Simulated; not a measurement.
Np39+, configuration [Kr] 4d10 4f8. All-electron calculation, non-relativistic Kohn-Sham, LB94 model potential, spin-polarised, spherical densities, point nucleus; open shells are filled with parallel spins first (spin-orbit coupling, left out, can overturn this in heavy ions); relativity is left out, which matters for an element this heavy. Program: a radial shooting solver on a logarithmic mesh with Libxc functionals.

Normalised radial functions P(r) = r R(r), r in bohr:

```
   r/bohr * 4p down, o 4f up, + 5s down (the largest magnitude, 1.98, reaches the edge; | marks zero, & curves that meet)
 0.001967                             & +
 0.002888                             &  +
 0.004274                             o*  +
 0.006326                             o * +
 0.009287                             o  *+
  0.01374                             o  +  *
  0.02018                             &        *
  0.02986                         +   o           *
  0.04384                      +      |o        *
  0.06489                         +   *  o
  0.09603                *            |     + o
    0.141               *             |        +      o
   0.2086                       +     |      *                o
   0.3063                +            |                        o *
   0.4533                             |        +     o    *
   0.6656                             |    &                +
    0.985                             &      +
    1.458                             &
```

4p down: eigenvalue -2343.0 eV, 2 radial nodes at r = 0.0657, 0.188 bohr, <r> = 0.345 bohr, 90 % of the charge inside 0.492 bohr. 4f up: eigenvalue -1795.6 eV, 0 radial nodes, <r> = 0.310 bohr, 90 % of the charge inside 0.466 bohr. 5s down (empty): eigenvalue -1357.9 eV, 4 radial nodes at r = 0.0206, 0.0759, 0.185, 0.398 bohr, <r> = 0.614 bohr, 90 % of the charge inside 0.850 bohr.

Time and hardware: the run behind this took 0.35 s of wall time on one thread (processor not recorded).
